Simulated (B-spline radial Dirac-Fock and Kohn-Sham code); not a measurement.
## Photoemission from At⁷⁺ at 12700 eV, detector at θ = 54.7°, φ = 180°

System: the At⁷⁺ ion, configuration [Xe] 4f14 5d10. The computed values come from a radial B-spline solver: Dirac-Hartree-Slater photoionisation with a Latter tail; cross sections with all multipoles, angular parameters from the dipole term and its interference with E2. Thresholds are orbital energies of the model. For linearly polarised light dσ/dΩ = σ/(4π) [1 + β P₂(cos θ) + (δ + γ cos²θ) sin θ cos φ], with θ from the polarisation vector and φ the angle between the beam and the projection of the electron momentum on the plane normal to the polarisation. The dipole factor is 1 + βP₂ and the non-dipole term is the rest of the bracket. Open shells are filled statistically over j.

Input file task.json (cfg lists n, l and occupation; rrms is the nuclear radius in fm):

```json
{"items": [{
  "Z": 85,
  "q": 7,
  "cfg": [[1, 0, 2], [2, 0, 2], [2, 1, 6], [3, 0, 2], [3, 1, 6], [3, 2, 10], [4, 0, 2], [4, 1, 6], [4, 2, 10], [4, 3, 14], [5, 0, 2], [5, 1, 6], [5, 2, 10]],
  "A": 210,
  "rrms": 5.5391,
  "do": "xps",
  "hv": [80, 82.5, 102.0, 118.0, 150, 177.0, 200, 220.0, 242.0, 322.0, 344.0, 473.0, 510.0, 600, 653.0, 704.0, 741.0, 953.0, 1000, 1410.0, 1510.0, 2000, 2220.0, 2230.0, 4000, 5414.7, 6170.0, 8540.0, 12700.0]
}]}
```

Run with: `python xray2_run.py task.json out`

| subshell | threshold (eV) | σ (kb) | β | γ | δ | dipole factor | non-dipole term | dσ/dΩ (kb/sr) |
| --- | --- | --- | --- | --- | --- | --- | --- | --- |
| 3s | 4376.8 | 3.07 | 1.90 | -0.15 | -0.005 | 1.002 | +0.046 | 0.256 |
| 3p1/2 | 4083.2 | 3.97 | 1.58 | 0.42 | 0.008 | 1.001 | -0.121 | 0.278 |
| 3p3/2 | 3488.9 | 6.52 | 1.71 | 0.58 | 0.037 | 1.002 | -0.189 | 0.421 |
| 3d3/2 | 3001.8 | 3.22 | 1.25 | 1.60 | 0.188 | 1.001 | -0.589 | 0.106 |
| 3d5/2 | 2876.1 | 4.06 | 1.10 | 1.59 | 0.216 | 1.001 | -0.610 | 0.126 |
| 4s | 1112.0 | 0.859 | 1.91 | -0.19 | -0.005 | 1.002 | +0.055 | 0.0723 |
| 4p1/2 | 981.3 | 0.983 | 1.59 | 0.64 | 0.005 | 1.001 | -0.178 | 0.0644 |
| 4p3/2 | 831.8 | 1.57 | 1.73 | 0.80 | 0.031 | 1.002 | -0.243 | 0.0947 |
| 4d3/2 | 617.1 | 0.712 | 1.24 | 1.70 | 0.169 | 1.001 | -0.602 | 0.0226 |
| 4d5/2 | 589.0 | 0.894 | 1.07 | 1.66 | 0.205 | 1.001 | -0.619 | 0.0272 |
| 4f5/2 | 307.6 | 0.0715 | 0.69 | 1.80 | 0.498 | 1.001 | -0.898 | 0.000584 |
| 4f7/2 | 300.8 | 0.0856 | 0.66 | 1.76 | 0.520 | 1.001 | -0.903 | 0.000663 |
| 5s | 285.3 | 0.203 | 1.91 | -0.18 | -0.005 | 1.002 | +0.053 | 0.0170 |
| 5p1/2 | 237.6 | 0.209 | 1.59 | 0.69 | 0.004 | 1.001 | -0.190 | 0.0135 |
| 5p3/2 | 206.0 | 0.326 | 1.74 | 0.84 | 0.030 | 1.002 | -0.254 | 0.0194 |
| 5d3/2 | 136.1 | 0.114 | 1.24 | 1.72 | 0.166 | 1.001 | -0.604 | 0.00361 |
| 5d5/2 | 131.6 | 0.142 | 1.06 | 1.67 | 0.203 | 1.001 | -0.620 | 0.00432 |
